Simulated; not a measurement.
Reactions of C3H8BF (`BCC(C)F`).

Computed with an electronic-structure code on PBE0-D4/def2-TZVP structures; ΔE is electronic, products minus reactants. CBS: MP2 limit from def2 TZ/QZ plus the TZ coupled-cluster correction, frozen cores. This one scheme is used for every species. DFT in def2-TZVPP. Triplets are unrestricted, without spin–orbit coupling. Elements past krypton have def2 core potentials. For Ge, I, Te outer-core shells are correlated without core-valence functions, which leaves a few kJ/mol of doubt a bond. Scalar relativity is left out up to krypton. One conformer a species, not always the lowest.

```
                                                 reaction  HF/CBS(def2) (kcal/mol)  ωB97M-V (kcal/mol)
   `BCC(C)F` + `[F][GeH2][SH]` → `BC[S][GeH2][F]` + `CCF`                      6.7                 7.2
              `BCC(C)F` + `C=CCl` → `BC(=C)Cl` + `CC(C)F`                     -6.8                -5.7
                        `BCC(C)F` + NH₃ → `BCC(N)F` + CH₄                     -1.8                -1.5
                         `BCC(C)F` + HI → `CC(F)I` + `BC`                      6.1                 4.7
                        `BCC(C)F` + NH₃ → `BCC(C)N` + H–F                      6.0                 3.1
                    `BCC(C)F` + `OCO` → `BOCO` + `CC(C)F`                    -34.7               -32.9
                                  `BCC(C)F` → `BC(C)(C)F`                      4.1                 3.4
            `BCC(C)F` + `NC[TeH]` → `BNC[TeH]` + `CC(C)F`                    -36.5               -37.7
`BCC(C)F` + `C=CN[SiH2]Cl` → `BN(C=C)[SiH2]Cl` + `CC(C)F`                    -27.3               -29.5
                 `BCC(C)F` → `BC(C)F` + `[CH2]` (triplet)                     75.0               111.2
```

**Question.** Give the CCSD(T)/CBS values in the same order. (An estimate is asked.)

**Answer.** The calculation gave: 6.5, -6.4, -0.3, 3.4, 0.7, -32.9, 3.2, -38.1, -30.6, 110.7 kcal/mol.

Largest T1 diagnostic: 0.013, for `BOCO`.

Wall times of runs on species here (2 to 15 atoms): PBE0-D4/def2-TZVPP single point (24 runs), 0.15 to 3.9 s each; B97M-V/def2-TZVPP single point (19 runs), 0.45 to 12 s each; wB97M-V/def2-TZVPP single point (24 runs), 0.55 to 15 s each; PBE0-D4/def2-TZVP relaxation (24 runs), 0.76 to 78 s each; CCSD(T)/def2-TZVPP single point (24 runs), 0.25 s to 17 min each; PBE0-D4/def2-TZVP vibrational analysis (19 runs), 1.2 s to 3.5 min each. They ran on 2 to 4 threads of various AMD EPYC, Arm Neoverse and Intel Xeon processors (where recorded). Some hosts were shared, so the times are rough. The program was a development build.
